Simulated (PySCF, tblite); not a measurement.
Compound: C₇H₁₃AsO.
Geometry (GFN2-xTB, Å), atoms numbered from 1 in this order:
```xyz
22
C7H13AsO angstrom
C      3.0841   -0.3119    1.0739
C      2.6965    0.1754   -0.0902
C      1.8696   -0.5728   -1.0858
C      0.4734    0.0116   -1.2517
O     -0.0323    0.1592   -2.3341
C     -0.2121    0.3878    0.0430
C     -1.7352    0.3527   -0.0612
C     -2.2336   -1.0835   -0.1710
As    -2.5413    1.2340    1.5511
H      3.6797    0.2622    1.7623
H      2.8296   -1.3127    1.3843
H      2.9690    1.1814   -0.3818
H      2.3550   -0.5731   -2.0648
H      1.7424   -1.6097   -0.7618
H      0.1381   -0.2586    0.8519
H      0.1207    1.4085    0.2750
H     -2.0306    0.9023   -0.9606
H     -1.8110   -1.5761   -1.0460
H     -1.9550   -1.6545    0.7170
H     -3.3204   -1.1015   -0.2608
H     -3.8981    1.3753    0.9227
H     -2.1988    2.6233    1.0860
```

Jobs on this species (22 atoms, 96 electrons) with PySCF (density fitting) and tblite. Hardware of each: Arm Neoverse N1, one thread (shared host). The host was shared with other jobs, so the times are rough.

```csv
level and settings,work,basis functions,SCF cycles,wall time
PBE0/pcSseg-1,"shieldings, charges and field gradients",242,?,?
GFN2-xTB,L-BFGS relaxation,–,–,–
GFN2-xTB,Hessian by finite differences,–,–,–
```

Problem. Fill in the missing figures.

Solution. 
- PBE0/pcSseg-1; shieldings, charges and field gradients: 1.9 min, 13 SCF cycles
